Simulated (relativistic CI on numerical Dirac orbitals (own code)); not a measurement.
# Energy levels of Fr57+

Method of calculation: Dirac-Coulomb-Breit CI, KLI orbitals optimised for each configuration, QED by a radiative potential, unscaled Slater integrals (own radial code, finite nucleus).

Configuration list (outside the closed core [Ar]): 3d¹⁰4s², 3d¹⁰4s4p, 3d¹⁰4p², 3d¹⁰4s4d, 3d¹⁰4s4f, 3d¹⁰4d², 3d¹⁰4p4d, 3d¹⁰4f², 3d¹⁰4p4f, 3d¹⁰4d4f, 3d¹⁰4s5s, 3d¹⁰4s5p, 3d¹⁰4s5d, 3d¹⁰4s5f, 3d¹⁰4s5g, 3d¹⁰4s6s, 3d¹⁰4s6p, 3d¹⁰4s6d, 3d¹⁰4s6f, 3d⁹4s²4p, 3d¹⁰4s7s, 3d⁹4s²4d, 3d⁹4s²4f, 3d⁹4s²5s, 3d⁹4s²5p, 3d⁹4s²5d. Double excitations out of closed p, d and f shells are left out; levels of such configurations are missing from the list, as are those of other unlisted configurations, and high levels can miss mixing partners. These lack a partner that the ground configuration has and come out too high: 3d⁹4s²4p, 3d⁹4s²4d, 3d⁹4s²4f, 3d⁹4s²5s, 3d⁹4s²5p.

```csv
No.,Configuration,Term,J,E (Ry),%,jj configuration (%)
1,3d¹⁰4s²,¹S,0,0.0000,99,closed (99)
2,3d¹⁰4s4p,³P°,0,8.6129,100,4s 4p1/2 (100)
3,3d¹⁰4s4p,³P°,1,9.3367,72,4s 4p1/2 (100)
4,3d¹⁰4p²,³P,0,19.6689,69,4p1/2^2 (99)
5,3d¹⁰4s4p,³P°,2,26.0203,100,4s 4p3/2 (100)
6,3d¹⁰4s4p,¹P°,1,27.6197,72,4s 4p3/2 (99)
7,3d¹⁰4p²,³P,1,36.4418,100,4p1/2 4p3/2 (100)
8,3d¹⁰4p²,¹D,2,36.5618,63,4p1/2 4p3/2 (96)
9,3d¹⁰4s4d,³D,1,41.1308,100,4s 4d3/2 (100)
10,3d¹⁰4s4d,³D,2,41.5669,74,4s 4d3/2 (95)
11,3d¹⁰4s4d,³D,3,44.7339,100,4s 4d5/2 (100)
12,3d¹⁰4s4d,¹D,2,45.5218,71,4s 4d5/2 (95)
13,3d¹⁰4p4d,³F°,2,50.1907,75,4p1/2 4d3/2 (100)
14,3d¹⁰4p4d,³D°,1,51.8633,52,4p1/2 4d3/2 (100)
15,3d¹⁰4p²,³P,2,54.1520,63,4p3/2^2 (99)
16,3d¹⁰4p4d,³P°,2,54.7223,48,4p1/2 4d5/2 (100)
17,3d¹⁰4p4d,³F°,3,54.7565,51,4p1/2 4d5/2 (98)
18,3d¹⁰4p²,¹S,0,54.9229,68,4p3/2^2 (99)
19,3d¹⁰4s4f,³F°,2,60.4282,100,4s 4f5/2 (100)
20,3d¹⁰4s4f,³F°,3,60.4632,71,4s 4f5/2 (96)
21,3d¹⁰4s4f,³F°,4,61.3960,100,4s 4f7/2 (100)
22,3d¹⁰4s4f,¹F°,3,61.8221,69,4s 4f7/2 (95)
23,3d¹⁰4p4d,³D°,2,68.3005,51,4p3/2 4d3/2 (99)
24,3d¹⁰4p4d,³P°,0,68.5980,100,4p3/2 4d3/2 (100)
25,3d¹⁰4p4d,³P°,1,68.7209,60,4p3/2 4d3/2 (99)
26,3d¹⁰4p4d,³F°,3,68.8831,46,4p3/2 4d3/2 (94)
27,3d¹⁰4p4f,³G,3,69.9513,73,4p1/2 4f5/2 (100)
28,3d¹⁰4p4f,³F,2,70.5223,47,4p1/2 4f5/2 (99)
29,3d¹⁰4p4d,³F°,4,71.2573,100,4p3/2 4d5/2 (100)
30,3d¹⁰4p4f,³D,3,71.2813,52,4p1/2 4f7/2 (100)
```

Energies count from the lowest computed level; ° marks odd parity. Filled j subshells are mostly left out of the jj labels.

The mean weight of the leading LS term, summed over parents, in these 30 levels is 75 %, and that of the leading jj configuration (from the same eigenvectors) 99 %, so jj coupling describes them better and the LS labels are nominal.

At this charge energies of transitions that change n are usually good to better than 1 %, and those within a shell (Δn = 0) to a few per cent.

LS names give the leading component of a level, which can be under half, so a name can repeat, a term be missing and a line seem to break the LS rules.

Timing: the run behind this needed 1.9 s (wall time) on one thread of Intel Xeon Platinum 8375C (Ice Lake). The host was shared with other jobs.
